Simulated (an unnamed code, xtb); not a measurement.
Molecule: N$_{2}$ (charge 0, quintet). SMILES: N#N

Atoms: N1, N2. Bonds: N1-N2.

Optimised bond lengths (Å) and angles (degrees) at several levels: GFN-FF with xtb; SVWN5/def2-TZVP with the unnamed code; PBE/def2-TZVP with the unnamed code.

```json
[
 {"coordinate": "N1-N2", "GFN-FF": "(withheld)", "SVWN5/def2-TZVP": "1.591", "PBE/def2-TZVP": "1.614"}
]
```

Question: Fill in the missing entries.

Answer: 
- N1-N2, GFN-FF: 1.114

GFN-FF is a force field and takes no account of the spin multiplicity, so this is its length for the ordinary N≡N triple bond, not a description of the quintet. The two unrestricted DFT runs do treat the quintet, in which two electrons are moved from π to π* orbitals and the bond is much longer.
